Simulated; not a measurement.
Results of a calculation; reference values are marked as such.
Sb III, configuration [Kr] 4d10 5s2 5p1. Level of theory: scalar-relativistic Kohn-Sham, PBEsol, spin-polarised, spherical densities, point nucleus; open shells are filled with parallel spins first (spin-orbit coupling, left out, can overturn this in heavy ions) (a radial shooting solver on a logarithmic mesh with Libxc functionals).

Normalised radial functions P(r) = r R(r), r in bohr:

```
   r/bohr * 5s up, o 6s up (the largest magnitude, 0.799, reaches the edge; | marks zero, & curves that meet)
 0.004543                             |o*
 0.005289                             |o *
 0.006158                             |o *
 0.007168                             |o *
 0.008345                             | o*
 0.009715                             | o *
  0.01131                             | o *
  0.01317                             | o *
  0.01533                             | o *
  0.01799                             | o*
  0.02094                             |o *
  0.02438                             |o*
  0.02838                             |o*
  0.03304                             o*
  0.03846                            *o
  0.04478                           *o|
  0.05213                         * o |
  0.06068                        *  o |
  0.07065                       *  o  |
  0.08224                       *  o  |
  0.09574                        * o  |
   0.1115                         * o |
   0.1308                            &|
   0.1523                             |o*
   0.1773                             | o  *
   0.2064                             |   o   *
   0.2402                             |   o    *
   0.2797                             |   o   *
   0.3256                             | o  *
   0.3791                             &
   0.4413                       *  o  |
   0.5137                  *     o    |
    0.598               *       o     |
   0.6962                *      o     |
   0.8105                     *    o  |
   0.9512                             *o
    1.107                             |    o   *
    1.289                             |        o        *
    1.501                             |          o            *
    1.747                             |         o                *
    2.034                             |      o                   *
    2.368                             |o                     *
    2.756                        o    |                 *
    3.209                 o           |            *
    3.736             o               |       *
    4.349          o                  |   *
    5.063           o                 | *
    5.941               o             |*
    6.917                   o         *
    8.052                       o     *
    9.374                          o  *
    10.91                            o*
     12.7                             &
    14.79                             &
```

5s up: eigenvalue -29.920 eV, 4 radial nodes at r = 0.0354, 0.141, 0.378, 0.946 bohr, <r> = 2.09 bohr, 90 % of the charge inside 3.02 bohr. 6s up (empty): eigenvalue -9.883 eV, 5 radial nodes at r = 0.0354, 0.141, 0.377, 0.922, 2.45 bohr, <r> = 4.75 bohr, 90 % of the charge inside 6.72 bohr.

Cost: the calculation behind this took 0.28 s of wall time on one thread of Arm Neoverse V1. The host was shared, so the time is rough.
